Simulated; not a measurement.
Reaction (ligand exchange at the Al–C bond): `[CH3][AlH][CH]=N` + NH₃ → `N=[CH][AlH][NH2]` + CH₄

Calculated with an electronic-structure code (gas phase, PBE0-D4/def2-TZVP geometries, no zero-point term in ΔE). CBS: MP2 limit from def2 TZ/QZ plus the TZ coupled-cluster correction, frozen cores. This one scheme is used for every species. Functionals use def2-TZVPP. HSE06 is defined as in plane-wave codes. One conformer a species, not always the lowest.

```json
{"level": "LDA (SPW92)", "ΔE (kcal/mol)": "-24.4", "difference from CCSD(T)/CBS": "0.4"}
{"level": "revPBE-D4", "ΔE (kcal/mol)": "-23.6", "difference from CCSD(T)/CBS": "1.2"}
{"level": "BLYP-D4", "ΔE (kcal/mol)": "-25.7", "difference from CCSD(T)/CBS": "-0.9"}
{"level": "CAM-B3LYP-D4", "ΔE (kcal/mol)": "-25.9", "difference from CCSD(T)/CBS": "-1.1"}
{"level": "r2SCAN0", "ΔE (kcal/mol)": "-25.1", "difference from CCSD(T)/CBS": "-0.3"}
{"level": "HSE06", "ΔE (kcal/mol)": "-23.9", "difference from CCSD(T)/CBS": "0.9"}
{"level": "MP2/def2-SVP", "ΔE (kcal/mol)": "-26.8", "difference from CCSD(T)/CBS": "-2.0"}
{"level": "CCSD(T)/def2-TZVPP", "ΔE (kcal/mol)": "-25.0", "difference from CCSD(T)/CBS": "-0.2"}
{"level": "HF/def2-QZVPP", "ΔE (kcal/mol)": "-26.6", "difference from CCSD(T)/CBS": "-1.8"}
{"level": "HF/CBS(def2)", "ΔE (kcal/mol)": "-26.6", "difference from CCSD(T)/CBS": "-1.8"}
{"level": "CCSD(T)/CBS", "ΔE (kcal/mol)": "-24.8", "difference from CCSD(T)/CBS": "0"}
```

Largest T1 diagnostic among the species: 0.012.

At CCSD(T), def2-SVP lies −1.7 kcal/mol from the extrapolated value and def2-TZVPP −0.2 kcal/mol. In def2-TZVPP, CCSD(T) changes the Hartree–Fock value by +1.5 kcal/mol (the triples alone add +0.2 kcal/mol) and MP2 changes it by +1.0 kcal/mol.

CCSD(T)/CBS has its own doubt, a few kJ/mol and more with outer-core shells, so smaller differences from it don't rank the levels.

Wall times of runs on species here (4 to 10 atoms): BLYP-D4/def2-TZVPP single point (4 runs), 0.25 to 2.1 s each; PBE0-D4/def2-TZVPP single point (4 runs), 0.25 to 2.6 s each; CAM-B3LYP-D4/def2-TZVPP single point (4 runs), 0.35 to 3.1 s each; CCSD(T)/def2-QZVPP single point (2 runs), 4.8 to 10 s each; MP2/def2-QZVPP single point (2 runs), 15 to 20 s each; PBE0-D4/def2-TZVP vibrational analysis (4 runs), 1.7 s to 2 min each. They ran on 2 threads of AMD EPYC 7R13 or Arm Neoverse V2 (where recorded). Some hosts were shared, and the program was a development build.
